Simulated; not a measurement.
Computed with an electronic-structure code on PBE0-D4/def2-TZVP structures; ΔE is electronic, products minus reactants. CCSD(T)/CBS is the MP2 limit (def2-TZVPP, def2-QZVPP) plus CCSD(T) − MP2 in def2-TZVPP, frozen cores. This one scheme is used for every species. One conformer a species, not always the lowest. Close contacts that the SMILES don't draw, and that count in the energies: H···Al 2.01 Å in `[AlH2][S][AlH][SiH3]`.

`[SiH3][AlH][Al]1[CH2][CH2]1` + `[AlH2][SH]` → `[AlH2][S][AlH][SiH3]` + `[CH2]1[CH2][AlH]1`  (cleavage of the Al–Al bond)

`[SiH3][AlH][Al]1[CH2][CH2]1`:

```xyz
13

Si    1.590   -2.331   -1.814
Al    1.475   -1.165    0.347
Al   -0.265    0.604    0.754
C    -2.009    1.339    1.236
C    -1.038    2.398    0.728
H     1.276   -3.780   -1.643
H     0.628   -1.782   -2.811
H     2.955   -2.240   -2.408
H     2.506   -1.544    1.498
H    -2.287    1.394    2.286
H    -2.867    1.118    0.604
H    -0.693    3.131    1.454
H    -1.271    2.858   -0.229
```

`[AlH2][SH]`:

```xyz
5

Al    0.511   -0.392   -0.102
S    -0.511    1.449    0.470
H     2.086   -0.387    0.006
H    -0.352   -1.623   -0.589
H    -1.733    0.953    0.215
```

`[AlH2][S][AlH][SiH3]`:

Cartesian coordinates in Å:
```
Al -0.535 -0.202 -1.635
S -2.155 0.908 -0.564
Al -0.809 1.252 1.079
Si 0.941 -0.471 0.927
H 0.761 0.653 -1.976
H -0.939 -1.515 -2.417
H -1.004 2.305 2.239
H 2.359 -0.131 0.646
H 0.491 -1.287 -0.294
H 0.890 -1.511 1.994
```

`[CH2]1[CH2][AlH]1`:

Z-matrix (Å, degrees):
```
C
Al 1 1.905
C 1 1.585 2 65.4
H 1 1.089 2 122.0 3 -104.9
H 1 1.089 2 122.1 3 104.9
H 2 1.574 1 155.4 3 180.0
H 3 1.089 1 114.7 2 115.6
H 3 1.089 1 114.7 2 -115.6
```

```csv
species,CCSD(T)/CBS(def2) energy (Eh)
`[SiH3][AlH][Al]1[CH2][CH2]1`,-853.94881
`[AlH2][SH]`,-641.61836
`[AlH2][S][AlH][SiH3]`,-1174.55075
`[CH2]1[CH2][AlH]1`,-321.05314
```

Work out ΔE.

ΔE = (-1174.55075) + (-321.05314) − (-853.94881) − (-641.61836) = -0.03672 Eh = -96.4 kJ/mol.

Largest T1 diagnostic among the species: 0.017.

The D4 term adds −13.2 kJ/mol with B3LYP and −6.7 kJ/mol with PBE0; it sums over pairs of atoms, weighted by their polarisabilities, and B3LYP, whose exchange is more repulsive, gets the larger term. At CCSD(T), def2-SVP lies +13.6 kJ/mol from the extrapolated value and def2-TZVPP +7.7 kJ/mol.

B3LYP here is the variant with VWN-RPA as its local correlation; programs differ in this.

Wall times of runs on species here (5 to 13 atoms): CCSD(T)/def2-SVP single point (4 runs), 0.5 to 6.5 s each on 2 to 4 threads; PBE0-D4/def2-TZVPP single point (4 runs), 1.6 to 8.5 s each on 2 to 4 threads; PBE0-D4/def2-TZVP relaxation (4 runs), 9 s to 2.3 min each on 2 to 4 threads; CCSD(T)/def2-QZVPP single point, 59 s on 2 threads; CCSD(T)/def2-TZVPP single point (4 runs), 5.5 s to 10 min each on 2 to 4 threads; PBE0-D4/def2-TZVP vibrational analysis (4 runs), 32 s to 4.4 min each on 2 to 4 threads. The processor was Arm Neoverse V1 (where recorded). Some hosts were shared, so the times are rough. The program was a development build.
